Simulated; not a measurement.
All values below come from B3LYP-D3(BJ)/def2-SVP. No frequencies were computed at this level.

Input:
```yaml
crystal:
  periodic: [false, false, false]
  atoms:
    - { symbol: C, position_ang: [-1.539085, 2.771058, -0.182654] }
    - { symbol: N, position_ang: [-0.455032, 2.004791, 0.374791] }
    - { symbol: C, position_ang: [0.747398, 2.786253, 0.48591] }
    - { symbol: In, position_ang: [-0.093106, 0.005639, -0.442887] }
    - { symbol: N, position_ang: [2.00804, -0.560652, -0.197046] }
    - { symbol: C, position_ang: [2.175505, -1.960239, 0.089849] }
    - { symbol: C, position_ang: [2.946789, -0.104142, -1.188754] }
    - { symbol: N, position_ang: [-1.399374, -1.459904, 0.52663] }
    - { symbol: C, position_ang: [-1.753648, -2.64048, -0.217452] }
    - { symbol: C, position_ang: [-2.549089, -0.854546, 1.143479] }
    - { symbol: H, position_ang: [-1.277287, 3.271603, -1.128487] }
    - { symbol: H, position_ang: [-1.837178, 3.550865, 0.529931] }
    - { symbol: H, position_ang: [-2.395305, 2.114377, -0.351718] }
    - { symbol: H, position_ang: [1.557689, 2.136211, 0.819553] }
    - { symbol: H, position_ang: [1.036725, 3.276038, -0.457847] }
    - { symbol: H, position_ang: [0.599072, 3.576692, 1.232745] }
    - { symbol: H, position_ang: [1.382383, -2.275594, 0.769543] }
    - { symbol: H, position_ang: [2.158182, -2.594159, -0.811381] }
    - { symbol: H, position_ang: [3.144232, -2.116726, 0.581415] }
    - { symbol: H, position_ang: [2.948857, -0.719714, -2.102469] }
    - { symbol: H, position_ang: [3.961052, -0.134519, -0.770243] }
    - { symbol: H, position_ang: [2.71564, 0.929504, -1.455402] }
    - { symbol: H, position_ang: [-0.875833, -3.004506, -0.755957] }
    - { symbol: H, position_ang: [-2.57248, -2.473363, -0.935404] }
    - { symbol: H, position_ang: [-2.081691, -3.423663, 0.478154] }
    - { symbol: H, position_ang: [-2.937533, -1.52327, 1.922228] }
    - { symbol: H, position_ang: [-3.37132, -0.661828, 0.435746] }
    - { symbol: H, position_ang: [-2.243603, 0.084274, 1.60773] }
basis:
  gaussian: { orbitals: def2-svp }
hamiltonian:
  xc: b3lyp
  dispersion: d3bj
relax:
  max_steps: 150
```

Output:

```
Functional definition: B3LYP
2840 factors; integrals over basis functions are off by at most 2.7e-4 eV
mean field evaluation 1: about -16124.8738 eV, gradient 1.0e2 eV
mean field evaluation 2: about -16054.9086 eV, gradient 1.9e2 eV
mean field evaluation 4: about -16151.2472 eV, gradient 1.4e1 eV
mean field evaluation 8: about -16151.7075 eV, gradient 7.9e-1 eV
mean field evaluation 16: about -16151.7090 eV, gradient 4.6e-5 eV
mean field -16151.70902735 eV, -593.5643587337 hartree, gradient 4.7e-5 eV, S^2 0.000000; 0 other end points of the search recorded, 0 dependent functions left out
reference -16151.70937828 eV, -593.5643716300 hartree; 48, 48 occupied and 194, 194 virtual orbitals, 2840 factors
relax step   1: F+E_penalty+E_count = -16152.92946099 eV  Δ(F+E_penalty+E_count) = +0.000e0 eV  max|allowed force component| = 1.470e0 eV/Å  Δτ_max = 0.0000 Å  (29 SCF iters, accepted)
these checks for a lower state are left out or cut short: starts, cluster_reference, orbital_swaps, neighbouring_geometries, increment
2840 factors; integrals over basis functions are off by at most 2.9e-4 eV
mean field -16152.17840427 eV, -593.5816080173 hartree, gradient 2.3e-5 eV, S^2 0.000000; 0 other end points of the search recorded, 0 dependent functions left out
reference -16152.17875739 eV, -593.5816209942 hartree; 48, 48 occupied and 194, 194 virtual orbitals, 2840 factors
relax step   2: F+E_penalty+E_count = -16153.38007971 eV  Δ(F+E_penalty+E_count) = -4.506e-1 eV  max|allowed force component| = 4.885e-1 eV/Å  Δτ_max = 0.1542 Å  (35 SCF iters, accepted)
these checks for a lower state are left out or cut short: starts, cluster_reference, orbital_swaps, neighbouring_geometries, increment
2840 factors; integrals over basis functions are off by at most 3.0e-4 eV
mean field evaluation 32: about -16152.1974 eV, gradient 1.8e-5 eV
mean field -16152.19740572 eV, -593.5823063074 hartree, gradient 1.8e-5 eV, S^2 0.000000; 0 other end points of the search recorded, 0 dependent functions left out
reference -16152.19775434 eV, -593.5823191192 hartree; 48, 48 occupied and 194, 194 virtual orbitals, 2840 factors
relax step   3: F+E_penalty+E_count = -16153.42953959 eV  Δ(F+E_penalty+E_count) = -4.946e-2 eV  max|allowed force component| = 7.614e-1 eV/Å  Δτ_max = 0.1504 Å  (32 SCF iters, accepted)
these checks for a lower state are left out or cut short: starts, cluster_reference, orbital_swaps, neighbouring_geometries, increment
2840 factors; integrals over basis functions are off by at most 3.0e-4 eV
mean field -16152.28570198 eV, -593.5855511353 hartree, gradient 6.8e-6 eV, S^2 0.000000; 0 other end points of the search recorded, 0 dependent functions left out
reference -16152.28605083 eV, -593.5855639552 hartree; 48, 48 occupied and 194, 194 virtual orbitals, 2840 factors
relax step   4: F+E_penalty+E_count = -16153.50061465 eV  Δ(F+E_penalty+E_count) = -7.108e-2 eV  max|allowed force component| = 1.522e-1 eV/Å  Δτ_max = 0.1330 Å  (32 SCF iters, accepted)
these checks for a lower state are left out or cut short: starts, cluster_reference, orbital_swaps, neighbouring_geometries, increment
2840 factors; integrals over basis functions are off by at most 3.0e-4 eV
mean field -16152.28784630 eV, -593.5856299375 hartree, gradient 1.6e-5 eV, S^2 0.000000; 0 other end points of the search recorded, 0 dependent functions left out
reference -16152.28819543 eV, -593.5856427678 hartree; 48, 48 occupied and 194, 194 virtual orbitals, 2840 factors
relax step   5: F+E_penalty+E_count = -16153.50306351 eV  Δ(F+E_penalty+E_count) = -2.449e-3 eV  max|allowed force component| = 1.377e-1 eV/Å  Δτ_max = 0.0520 Å  (29 SCF iters, accepted)
these checks for a lower state are left out or cut short: starts, cluster_reference, orbital_swaps, neighbouring_geometries, increment
2840 factors; integrals over basis functions are off by at most 3.1e-4 eV
mean field -16152.30053771 eV, -593.5860963382 hartree, gradient 2.7e-5 eV, S^2 0.000000; 0 other end points of the search recorded, 0 dependent functions left out
reference -16152.30088669 eV, -593.5861091632 hartree; 48, 48 occupied and 194, 194 virtual orbitals, 2840 factors
relax step   6: F+E_penalty+E_count = -16153.51357792 eV  Δ(F+E_penalty+E_count) = -1.051e-2 eV  max|allowed force component| = 7.977e-2 eV/Å  Δτ_max = 0.1313 Å  (31 SCF iters, accepted)
these checks for a lower state are left out or cut short: starts, cluster_reference, orbital_swaps, neighbouring_geometries, increment
2840 factors; integrals over basis functions are off by at most 3.0e-4 eV
mean field -16152.30090659 eV, -593.5861098944 hartree, gradient 2.2e-5 eV, S^2 0.000000; 0 other end points of the search recorded, 0 dependent functions left out
reference -16152.30125518 eV, -593.5861227049 hartree; 48, 48 occupied and 194, 194 virtual orbitals, 2840 factors
relax step   7: F+E_penalty+E_count = -16153.51627121 eV  Δ(F+E_penalty+E_count) = -2.693e-3 eV  max|allowed force component| = 2.326e-2 eV/Å  Δτ_max = 0.0370 Å  (30 SCF iters, accepted)
these checks for a lower state are left out or cut short: starts, cluster_reference, orbital_swaps, neighbouring_geometries, increment
2840 factors; integrals over basis functions are off by at most 3.0e-4 eV
mean field evaluation 64: about -16152.3004 eV, gradient 1.7e-1 eV
mean field -16152.30052880 eV, -593.5860960109 hartree, gradient 1.9e-5 eV, S^2 0.000000; 0 other end points of the search recorded, 0 dependent functions left out
reference -16152.30087717 eV, -593.5861088132 hartree; 48, 48 occupied and 194, 194 virtual orbitals, 2840 factors
relax step   8: F+E_penalty+E_count = -16153.51693585 eV  Δ(F+E_penalty+E_count) = -6.646e-4 eV  max|allowed force component| = 6.164e-3 eV/Å  Δτ_max = 0.0177 Å  (31 SCF iters, accepted)
these checks for a lower state are left out or cut short: starts, cluster_reference, orbital_swaps, neighbouring_geometries, increment
2840 factors; integrals over basis functions are off by at most 3.0e-4 eV
mean field -16152.30011414 eV, -593.5860807723 hartree, gradient 1.9e-5 eV, S^2 0.000000; 0 other end points of the search recorded, 0 dependent functions left out
reference -16152.30046232 eV, -593.5860935677 hartree; 48, 48 occupied and 194, 194 virtual orbitals, 2840 factors
relax step   9: F+E_penalty+E_count = -16153.51720330 eV  Δ(F+E_penalty+E_count) = -2.675e-4 eV  max|allowed force component| = 9.399e-3 eV/Å  Δτ_max = 0.0227 Å  (30 SCF iters, accepted)
2840 factors; integrals over basis functions are off by at most 3.0e-4 eV
mean field -16152.30011414 eV, -593.5860807723 hartree, gradient 1.9e-5 eV, S^2 0.000000; 1 other end points of the search recorded, 0 dependent functions left out
reference -16152.30046232 eV, -593.5860935677 hartree; 48, 48 occupied and 194, 194 virtual orbitals, 2840 factors
Total energy: -16153.51755148 eV, -593.6308207696 hartree
Atom 0 at    -1.504843     2.678731    -0.077778 Å, force     0.002038     0.004688     0.002012 eV/Å
Atom 1 at    -0.258358     2.019334     0.232565 Å, force    -0.004513     0.008766     0.000333 eV/Å
Atom 2 at     0.863958     2.923462     0.320477 Å, force     0.000336     0.001291    -0.000251 eV/Å
Atom 3 at     0.000299    -0.000384    -0.001168 Å, force    -0.000140     0.000472     0.000769 eV/Å
Atom 4 at     1.886287    -0.752768    -0.278804 Å, force     0.009399    -0.000668    -0.002311 eV/Å
Atom 5 at     2.188401    -2.146655    -0.053956 Å, force     0.000913    -0.001186    -0.000456 eV/Å
Atom 6 at     2.881750    -0.069121    -1.070278 Å, force     0.003663    -0.003362     0.001045 eV/Å
Atom 7 at    -1.539099    -1.274049     0.455384 Å, force    -0.005555    -0.007993     0.000344 eV/Å
Atom 8 at    -1.654072    -2.588529    -0.130863 Å, force    -0.004425    -0.001268     0.003185 eV/Å
Atom 9 at    -2.768011    -0.798444     1.045627 Å, force    -0.001392    -0.000355     0.000016 eV/Å
Atom 10 at    -1.483373     3.216659    -1.051847 Å, force    -0.000791     0.000709     0.000454 eV/Å
Atom 11 at    -1.763677     3.436189     0.692528 Å, force     0.001463    -0.002262    -0.001542 eV/Å
Atom 12 at    -2.338628     1.960657    -0.120240 Å, force     0.001021    -0.002132    -0.000123 eV/Å
Atom 13 at     1.784994     2.389036     0.601067 Å, force    -0.000683     0.000506    -0.000261 eV/Å
Atom 14 at     1.068155     3.466919    -0.629410 Å, force     0.000033    -0.000302     0.000403 eV/Å
Atom 15 at     0.690906     3.700932     1.094649 Å, force    -0.000154    -0.001819    -0.000763 eV/Å
Atom 16 at     1.429548    -2.620144     0.588357 Å, force     0.000582     0.000171    -0.000375 eV/Å
Atom 17 at     2.250915    -2.741423    -0.992915 Å, force    -0.000147     0.000137     0.000445 eV/Å
Atom 18 at     3.167109    -2.265891     0.457566 Å, force    -0.001545     0.000981    -0.000279 eV/Å
Atom 19 at     3.011051    -0.509569    -2.084124 Å, force     0.001041     0.000342    -0.000173 eV/Å
Atom 20 at     3.879634    -0.105681    -0.583456 Å, force    -0.002789    -0.000266    -0.000550 eV/Å
Atom 21 at     2.625543     0.993147    -1.206548 Å, force    -0.002241     0.000171     0.000553 eV/Å
Atom 22 at    -0.695043    -2.923422    -0.555986 Å, force     0.001427     0.002068    -0.000114 eV/Å
Atom 23 at    -2.410835    -2.638327    -0.945387 Å, force    -0.000098    -0.001177     0.000155 eV/Å
Atom 24 at    -1.958384    -3.342903     0.625730 Å, force     0.000833     0.002419    -0.001395 eV/Å
Atom 25 at    -3.125406    -1.491092     1.836991 Å, force     0.001309     0.000914    -0.000990 eV/Å
Atom 26 at    -3.600919    -0.702750     0.313212 Å, force     0.000521     0.000060     0.000327 eV/Å
Atom 27 at    -2.627905     0.186086     1.518611 Å, force    -0.000108    -0.000906    -0.000459 eV/Å
Dipole moment:    -0.027949     0.002052    -0.131901 e Å
```

Cost: roughly 9 core-minutes.
